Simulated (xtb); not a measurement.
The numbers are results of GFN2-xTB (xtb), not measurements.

```
xtb start.xyz --ohess tight --gfn 2 --chrg 0 --uhf 0 --iterations 400

# start.xyz
6

B     -1.170575     0.079603    -0.271852
C      0.357646    -0.066999    -0.318076
C      1.565670    -0.193009    -0.361221
H     -1.809094    -0.516125    -1.073513
H     -1.576729     1.018723     0.304101
H      2.633083    -0.322194    -0.400421
```

Output:

```
[...]
          :  electronic temp.          300.0000000     K    :
          :  accuracy                    1.0000000          :
          :  -> integral cutoff          0.2500000E+02      :
          :  -> integral neglect         0.1000000E-07      :
          :  -> SCF convergence          0.1000000E-05 Eh   :
          :  -> wf. convergence          0.1000000E-03 e    :
          :  Broyden damping             0.4000000          :
          :  net charge                          0          :
          :  unpaired electrons                  0          :
          ...................................................

 iter      E             dE          RMSdq      gap      omega  full diag
   1     -7.1285363 -0.712854E+01  0.352E-05    3.43       0.0  T
   2     -7.1285363  0.125233E-12  0.225E-05    3.43    1812.8  T
   3     -7.1285363 -0.413891E-12  0.194E-05    3.43    2101.2  T

   *** convergence criteria satisfied after 3 iterations ***

         #    Occupation            Energy/Eh            Energy/eV
      -------------------------------------------------------------
         1        2.0000           -0.6074426             -16.5294
         2        2.0000           -0.5329663             -14.5028
         3        2.0000           -0.4956142             -13.4863
         4        2.0000           -0.4499324             -12.2433
         5        2.0000           -0.4401197             -11.9763
         6        2.0000           -0.4297333             -11.6936
         7        2.0000           -0.4041928             -10.9986 (HOMO)
         8                         -0.2780558              -7.5663 (LUMO)
         9                         -0.1601557              -4.3581
        10                         -0.1091737              -2.9708
        11                          0.1124911               3.0610
        12                          0.3515322               9.5657
       ...                                ...                  ...
        15                          1.3626229              37.0789
      -------------------------------------------------------------
                  HL-Gap            0.1261371 Eh            3.4324 eV
             Fermi-level           -0.3411243 Eh           -9.2825 eV


         :::::::::::::::::::::::::::::::::::::::::::::::::::::
         ::                     SUMMARY                     ::
         :::::::::::::::::::::::::::::::::::::::::::::::::::::
         :: total energy              -6.954998906852 Eh    ::
         :: gradient norm              0.001238262203 Eh/a0 ::
         :: HOMO-LUMO gap              3.432364013805 eV    ::
         ::.................................................::
         :: SCC energy                -7.128536416572 Eh    ::
         :: -> isotropic ES            0.018814099976 Eh    ::
         :: -> anisotropic ES          0.002345596126 Eh    ::
         :: -> anisotropic XC          0.008786986317 Eh    ::
         :: -> dispersion             -0.001919762719 Eh    ::
         :: repulsion energy           0.173537509719 Eh    ::
         :: add. restraining           0.000000000000 Eh    ::
         :: total charge               0.000000000000 e     ::
         :::::::::::::::::::::::::::::::::::::::::::::::::::::

           -------------------------------------------------
          |                Numerical Hessian                |
           -------------------------------------------------
step length          :   0.00500
SCC accuracy         :   0.30000
Hessian scale factor :   1.00000
frozen atoms in %    :   0.00000    0
RMS gradient         :   0.00124
estimated CPU  time      0.00 min
estimated wall time      0.00 min

writing file <hessian>.

 projected vibrational frequencies (cm⁻¹)
eigval :       -0.00    -0.00    -0.00     0.00     0.00     0.00
eigval :      264.80   265.72   634.25   688.37   806.60   841.99
eigval :      947.03  1183.80  2188.37  2633.30  2668.63  3357.94
           -------------------------------------------------
          |                Property Printout                |
           -------------------------------------------------

    * Orbital Energies and Occupations

         #    Occupation            Energy/Eh            Energy/eV
      -------------------------------------------------------------
         1        2.0000           -0.6074427             -16.5294
         2        2.0000           -0.5329664             -14.5028
         3        2.0000           -0.4956142             -13.4863
         4        2.0000           -0.4499323             -12.2433
         5        2.0000           -0.4401197             -11.9763
         6        2.0000           -0.4297333             -11.6936
         7        2.0000           -0.4041928             -10.9986 (HOMO)
         8                         -0.2780558              -7.5663 (LUMO)
         9                         -0.1601558              -4.3581
        10                         -0.1091737              -2.9708
        11                          0.1124911               3.0610
        12                          0.3515323               9.5657
        13                          0.3975823              10.8188
        14                          0.4042171              10.9993
        15                          1.3626229              37.0789
      -------------------------------------------------------------
                  HL-Gap            0.1261371 Eh            3.4324 eV
             Fermi-level           -0.3411243 Eh           -9.2825 eV

     #   Z          covCN         q      C6AA      α(0)
     1   5 B        2.784     0.236    17.784     7.050
     2   6 C        1.886    -0.085    33.457     9.342
     3   6 C        1.909    -0.074    33.118     9.294
     4   1 H        0.939    -0.076     4.777     3.417
     5   1 H        0.939    -0.075     4.770     3.415
     6   1 H        0.928     0.074     2.041     2.234

 Mol. C6AA /au·bohr⁶  :        464.291637
 Mol. C8AA /au·bohr⁸  :      11836.987133
 Mol. α(0) /au        :         34.752321

Wiberg/Mayer (AO) data.
largest (>0.10) Wiberg bond orders for each atom

 ---------------------------------------------------------------------------
     #   Z sym  total        # sym  WBO       # sym  WBO       # sym  WBO
 ---------------------------------------------------------------------------
     1   5 B    3.178 --     2 C    1.109     5 H    0.967     4 H    0.966
                             3 C    0.119
     2   6 C    3.949 --     3 C    2.823     1 B    1.109
     3   6 C    3.957 --     2 C    2.823     6 H    0.969     1 B    0.119
     4   1 H    0.994 --     1 B    0.966
     5   1 H    0.994 --     1 B    0.967
     6   1 H    0.995 --     3 C    0.969
 ---------------------------------------------------------------------------

Topologies differ in total number of bonds
Writing topology from bond orders to xtbtopo.mol

molecular dipole:
                 x           y           z       tot (Debye)
 q only:        0.071      -0.009      -0.003
   full:        0.219      -0.031      -0.008       0.562
molecular quadrupole (traceless):
                xx          xy          yy          xz          yz          zz
 q only:        0.888      -0.182      -0.494      -0.179      -0.396      -0.394
  q+dip:        4.739      -0.951      -2.263      -0.338       0.429      -2.476
   full:        1.781      -0.373      -1.038      -0.489      -1.104      -0.742

           -------------------------------------------------
          |                Geometry Summary                 |
           -------------------------------------------------

      molecular mass/u    :       37.8563221
   center of mass at/Å    :        0.2656356      -0.0345351      -0.3445615
  moments of inertia/u·Å² :        0.2093751E+01   0.5517515E+02   0.5726486E+02
rotational constants/cm⁻¹ :        0.8051402E+01   0.3055294E+00   0.2943800E+00

 * 4 selected distances

     #   Z          #   Z                                           value/Å
     1   5 B        2   6 C                                       1.4967062 (max)
     2   6 C        3   6 C                                       1.2070964
     1   5 B        4   1 H                                       1.1700666
     1   5 B        5   1 H                                       1.1694673 (min)

 * 3 distinct bonds (by element types)

   Z      Z             #   av. dist./Å        max./Å        min./Å
   1 H    5 B           2     1.1697669     1.1700666     1.1694673
   5 B    6 C           1     1.4967062     1.4967062     1.4967062
   6 C    6 C           1     1.2070964     1.2070964     1.2070964

           -------------------------------------------------
          |               Frequency Printout                |
           -------------------------------------------------
 projected vibrational frequencies (cm⁻¹)
eigval :       -0.00    -0.00    -0.00     0.00     0.00     0.00
eigval :      264.80   265.72   634.25   688.37   806.60   841.99
eigval :      947.03  1183.80  2188.37  2633.30  2668.63  3357.94
 reduced masses (amu)
   1:  9.68   2:  2.78   3:  9.58   4: 10.85   5: 10.33   6:  7.60   7:  9.14   8:  9.84
   9:  2.96  10:  3.43  11:  3.93  12:  4.24  13:  7.68  14:  4.42  15: 11.07  16:  1.43
  17:  2.14  18:  2.47
 IR intensities (km·mol⁻¹)
   1:  0.21   2:  0.01   3:  0.05   4:  0.07   5:  0.06   6:  0.11   7:  0.15   8:  1.59
   9: 18.32  10:  0.17  11:190.05  12: 19.15  13:  1.90  14: 57.98  15: 32.07  16: 99.29
  17:122.63  18:  0.22
 Raman intensities (Ä⁴*amu⁻¹)
   1:  0.00   2:  0.00   3:  0.00   4:  0.00   5:  0.00   6:  0.00   7:  0.00   8:  0.00
   9:  0.00  10:  0.00  11:  0.00  12:  0.00  13:  0.00  14:  0.00  15:  0.00  16:  0.00
  17:  0.00  18:  0.00
 output can be read by thermo (or use thermo option).
 writing <g98.out> molden fake output.
 recommended (thermochemical) frequency scaling factor: 1.0
           -------------------------------------------------
Molecule has the following symmetry elements: (C2) 2*(sigma)
It seems to be the C2v point group
          |             Thermodynamic Functions             |
           -------------------------------------------------

c2v symmetry found (for desy threshold:  0.10E+00) used in thermo

          ...................................................
          :                      SETUP                      :
          :.................................................:
          :  # frequencies                          12      :
          :  # imaginary freq.                       0      :
          :  linear?                             false      :
          :  only rotor calc.                    false      :
          :  symmetry                              c2v      :
          :  rotational number                       2      :
          :  scaling factor                  1.0000000      :
          :  rotor cutoff                   50.0000000 cm⁻¹ :
          :  imag. cutoff                  -20.0000000 cm⁻¹ :
          :.................................................:

    mode    ω/cm⁻¹     T·S(HO)/kcal·mol⁻¹    T·S(FR)/kcal·mol⁻¹   T·S(vib)
   ------------------------------------------------------------------------
       1    264.80    -0.48596 ( 99.87%)    -0.56224 (  0.13%)    -0.48606
       2    265.72    -0.48415 ( 99.87%)    -0.56120 (  0.13%)    -0.48425
   ------------------------------------------------------------------------

   temp. (K)  partition function   enthalpy   heat capacity  entropy
                                   cal/mol     cal/K/mol   cal/K/mol   J/K/mol
 298.15  VIB   2.20                  876.850      7.170      4.508
         ROT  0.311E+04              888.752      2.981     18.961
         INT  0.683E+04             1765.602     10.151     23.469
         TR   0.225E+27             1481.254      4.968     36.806
         TOT                        3246.8560    15.1187    60.2744   252.1882

       T/K    H(0)-H(T)+PV         H(T)/Eh          T*S/Eh         G(T)/Eh
   ------------------------------------------------------------------------
    298.15    0.517419E-02    0.427202E-01    0.286383E-01    0.140819E-01
   ------------------------------------------------------------------------

         :::::::::::::::::::::::::::::::::::::::::::::::::::::
         ::                  THERMODYNAMIC                  ::
         :::::::::::::::::::::::::::::::::::::::::::::::::::::
         :: total free energy          -6.940917020887 Eh   ::
         ::.................................................::
         :: total energy               -6.954998906854 Eh   ::
         :: zero point energy           0.037546021867 Eh   ::
         :: G(RRHO) w/o ZPVE           -0.023464135900 Eh   ::
         :: G(RRHO) contrib.            0.014081885967 Eh   ::
         :::::::::::::::::::::::::::::::::::::::::::::::::::::

optimized geometry written to: xtbopt.xyz

           -------------------------------------------------
          | TOTAL ENERGY               -6.954998906854 Eh   |
          | TOTAL ENTHALPY             -6.912278690609 Eh   |
          | TOTAL FREE ENERGY          -6.940917020887 Eh   |
          | GRADIENT NORM               0.001238259152 Eh/α |
          | HOMO-LUMO GAP               3.432365012136 eV   |
           -------------------------------------------------

------------------------------------------------------------------------
```

Cost: very roughly 0.09 core-seconds.
